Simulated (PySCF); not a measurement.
Magnetic shielding above rings: a mixed set.

NICS = −σ at a ghost point: NICS(0) at the centroid of the ring atoms, NICS(1) 1 Å to either side along the normal of their mean plane, zz for the tensor component along that normal. Level: GIAO PBE0/pcSseg-1 (PySCF, non-relativistic, gas phase) on the GFN2-xTB geometries, one conformer each. Atom numbers follow the mapped SMILES.

Task: Order these rings by mean NICS(1)zz, lowest (most negative) first (ppm).
A. ring C4–C5–C6–C7–C8–C9 in `[CH3:1][C:2](=[O:3])[c:4]1[cH:5][cH:6][cH:7][cH:8][cH:9]1`
B. ring P4–C5–C6–S7–C8–C9 in `[CH3:1]/[CH:2]=[CH:3]/[P:4]1[CH2:5][CH2:6][S:7][CH2:8][CH2:9]1`
C. ring C3–C4–P8 in `[CH3:1][CH2:2][C:3]1=[C:4]([CH:5]([CH3:6])[CH3:7])[P@@H:8]1=[S:9]`
D. ring N5–C6–P7–C8–N10 in `[CH3:1][C:2]([CH3:3])([CH3:4])[n:5]1[cH:6][p:7][c:8]([Cl:9])[n:10]1`
E. ring C3–C4–C5 in `[CH3:1][P:2]([CH:3]1[CH2:4][CH2:5]1)[C:6]([CH3:7])([CH3:8])[CH3:9]`
F. ring C4–C5–C6–C7–C8 in `[CH3:1][CH:2]([CH3:3])[CH:4]1[CH2:5][CH:6]=[CH:7][CH2:8]1`
G. ring C3–C4–C6–P7 in `[CH2:1]=[CH:2][C@@H:3]1[C@@H:4]([CH3:5])[CH2:6][P@@:7]1([CH3:8])=[S:9]`

Result: A (-28.1), D (-26.6), E (-22.7), C (-11.6), F (-1.5), G (2.3), B (4.8).

```tsv
SMILES	ring	NICS(0)	NICS(1)	NICS(1)zz	HOMA	rms pucker (Å)	ring atoms with four or more neighbours
CC(=O)c1ccccc1	6-membered carbocycle; formal bonds all aromatic	-8.3	-11.4	-28.1	0.99	0.00	0
CC(C)(C)n1cpc(Cl)n1	5-membered ring with 2 N and P; formal bonds all aromatic	-12.4	-11.8	-26.6	0.86	0.00	0
CP(C1CC1)C(C)(C)C	3-membered carbocycle; formal bonds all single	-44.5	-8.7	-22.7	–	0.00	3
CCC1=C(C(C)C)[P@@H]1=S	3-membered ring with P; formal bonds 1 double, 2 single	-20.6	-9.0	-11.6	–	0.00	1
CC(C)C1CC=CC1	5-membered carbocycle; formal bonds 1 double, 4 single	-1.9	-2.9	-1.5	–	0.09	3
C=C[C@@H]1[C@@H](C)C[P@@]1(C)=S	4-membered ring with P; formal bonds all single	-3.6	-2.2	2.3	–	0.12	4
C/C=C/P1CCSCC1	6-membered ring with P and S; formal bonds all single	-3.5	-2.3	4.8	–	0.32	4
```

NICS(0) gives another order. The isotropic NICS(1) gives another order. HOMA uses Krygowski's 1993 parameters; it is left out where a ring has a four-coordinate atom, a triple bond, no multiple bond or a kind of bond without parameters. NICS(1) and NICS(1)zz are means over the two faces.

Time and hardware: 7 timed runs behind this (PBE0/pcSseg-1 NMR shielding; inputs of 17 to 26 atoms) took 23 s to 2.4 min of wall time each (median 50 s), on one thread of various Arm Neoverse processors (where recorded). Some machines were shared with other jobs, which can slow a run.
